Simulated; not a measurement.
Consider the substitution at a C–C bond: `C=N/C=C/CF` + `NC[SiH3]` → `FCNC[SiH3]` + `C=CN=C`.

Isolated molecules relaxed with PBE0-D4/def2-TZVP; ΔE leaves out vibrations. CBS: MP2 limit from def2 TZ/QZ plus the TZ coupled-cluster correction, frozen cores. DFT in def2-TZVPP. B3LYP here is the variant with VWN-RPA as its local correlation; programs differ in this. One conformer a species, not always the lowest.

`C=N/C=C/CF`:

Z-matrix (Å, degrees):
```
C
C 1 1.481
F 1 1.378 2 112.1
H 1 1.097 2 110.6 3 -120.4
H 1 1.097 2 110.6 3 120.4
C 2 1.330 1 124.9 3 -0.1
H 2 1.086 1 116.4 3 179.9
N 6 1.391 2 120.5 1 -180.0
H 6 1.092 2 120.7 1 0.0
C 8 1.266 6 117.5 2 179.8
H 10 1.088 8 119.2 6 -180.0
H 10 1.098 8 123.1 6 0.0
```

`NC[SiH3]`:

Cartesian coordinates in Å:
```
N 0.748 0.911 -0.950
C -0.408 0.106 -0.573
Si -0.053 -0.830 1.022
H 0.942 1.614 -0.248
H 0.588 1.398 -1.823
H -0.584 -0.645 -1.352
H -1.351 0.665 -0.467
H 0.354 0.136 2.081
H 1.043 -1.814 0.831
H -1.279 -1.541 1.479
```

`FCNC[SiH3]`:

Cartesian coordinates in Å:
```
F 2.511 -0.102 -0.997
C 1.317 0.497 -1.440
N 0.170 -0.025 -0.829
C 0.062 0.152 0.610
Si -1.604 -0.452 1.246
H 1.414 1.562 -1.210
H 1.276 0.337 -2.519
H -0.005 -0.979 -1.113
H 0.133 1.224 0.833
H 0.875 -0.333 1.169
H -1.622 -0.403 2.732
H -1.816 -1.860 0.808
H -2.709 0.383 0.710
```

`C=CN=C`:

Z-matrix (Å, degrees):
```
C
C 1 1.328
H 1 1.082 2 121.1
H 1 1.083 2 120.3 3 -180.0
N 2 1.393 1 121.2 3 180.0
H 2 1.094 1 121.0 3 -0.0
C 5 1.266 2 117.6 1 -180.0
H 7 1.088 5 119.3 2 -180.0
H 7 1.098 5 123.1 2 0.0
```

| level | ΔE (kJ/mol) | difference from CCSD(T)/CBS |
| --- | --- | --- |
| PBE-D4 | -6.4 | -0.5 |
| PBE0-D4 | -4.5 | 1.4 |
| B3LYP-D4 | -7.6 | -1.7 |
| ωB97X-V | -7.5 | -1.6 |
| B2PLYP | -7.1 | -1.2 |
| PBE | -5.9 | 0.0 |
| r2SCAN | -6.1 | -0.2 |
| PBE0 | -4.0 | 1.9 |
| HF/def2-TZVPP | -6.1 | -0.2 |
| MP2/def2-TZVPP | -6.2 | -0.3 |
| SCS-MP2/def2-TZVPP | -6.3 | -0.4 |
| CCSD/def2-TZVPP | -5.8 | 0.1 |
| CCSD(T)/def2-TZVPP | -6.8 | -0.9 |
| SCS-MP2/def2-QZVPP | -5.8 | 0.1 |
| MP2/CBS(def2) | -5.3 | 0.6 |
| CCSD/CBS(def2) | -4.9 | 1.0 |
| CCSD(T)/CBS | -5.9 | 0 |

Largest T1 diagnostic among the species: 0.012.

CCSD(T)/CBS has its own doubt, a few kJ/mol and more with outer-core shells, so smaller differences from it don't rank the levels.

Wall times of runs on species here (9 to 13 atoms): PBE-D4/def2-TZVPP single point (4 runs), 1.9 to 2.4 s each; PBE0-D4/def2-TZVPP single point (4 runs), 1.9 to 2.8 s each; wB97X-V/def2-TZVPP single point (4 runs), 5.5 to 7.5 s each; MP2/def2-QZVPP single point (4 runs), 14 to 24 s each; PBE0-D4/def2-TZVP vibrational analysis (3 runs), 78 s to 6.8 min each; CCSD(T)/def2-TZVPP single point (4 runs), 38 s to 3.8 min each. They ran on 2 to 4 threads of Arm Neoverse V2 (where recorded). Some hosts were shared, so the times are rough. The program was a development build.
